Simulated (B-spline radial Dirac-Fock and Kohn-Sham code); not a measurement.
**Auger decay of the 3p3/2 hole in Sg³⁺**

System: Sg³⁺ in the configuration [Rn] 5f14 6d3 (predicted ground configuration).

Input file task.json (cfg lists n, l and occupation; rrms is the nuclear radius in fm):

```json
{"items": [{
  "Z": 106,
  "q": 3,
  "cfg": [[1, 0, 2], [2, 0, 2], [2, 1, 6], [3, 0, 2], [3, 1, 6], [3, 2, 10], [4, 0, 2], [4, 1, 6], [4, 2, 10], [4, 3, 14], [5, 0, 2], [5, 1, 6], [5, 2, 10], [5, 3, 14], [6, 0, 2], [6, 1, 6], [6, 2, 3]],
  "A": 269,
  "rrms": 5.9666,
  "do": ["binding", "quiet", "decay"],
  "holes": ["K", "L1", "L2", "L3", "M1", "M2", "M3", "M4", "M5", "N1", "N2", "N3", "N4", "N5", "N6", "N7"]
}]}
```

Command: `python xray_run.py task.json out`

Method: independent-particle radiative and Coulomb Auger rates from relativistic LDA hole-state orbitals, with Dirac-Fock energies. Computed with a radial B-spline solver. Kinetic energies are configuration averages from the vacuum level; the two-hole energies are estimated from single-hole states.

```
transition  kinetic energy (eV)  width (meV)  share (%)
   M3-M5N6                184.2         3290       24.6
   M3-M5N7                212.8         3940       29.5
   M3-M4O3                298.3          161        1.2
   M3-M5O1                396.0          386        2.9
   M3-M5O2                494.1          441        3.3
   M3-M5O3                640.1          355        2.7
   M3-M5O4                785.0          124        0.9
   M3-M5O5                807.2          194        1.5
   M3-M5P1                917.1         80.3        0.6
   M3-M5P2                951.9         79.8        0.6
   M3-M5O6                977.0          270        2.0
   M3-M5O7                981.3          304        2.3
   M3-N1N3               2150.5         99.2        0.7
   M3-N2N3               2370.7          132        1.0
   M3-N3N3               2903.4          153        1.1
   M3-N1N7               3068.7          102        0.8
   M3-N3N4               3252.5          235        1.8
   M3-N2N7               3293.3         83.7        0.6
   M3-N3N5               3347.2          297        2.2
   M3-N3N6               3802.5          237        1.8
   M3-N3N7               3829.1          268        2.0
   M3-N4N7               4176.4         78.9        0.6
   M3-N6N7               4726.2          291        2.2
   M3-N7N7               4753.2          116        0.9
```

Coster-Kronig rates are the weakest part of this model and often come out 1.5 to 2.5 times too large. The listed channels hold 88 % of the non-radiative rate. Summed by principal shells, of 13.3 eV in all: MMN 54.1 %, MMO 18.6 %, MNN 18.2 %, MNO 5.8 %, MMP 2.1 %, MNP 0.5 %.
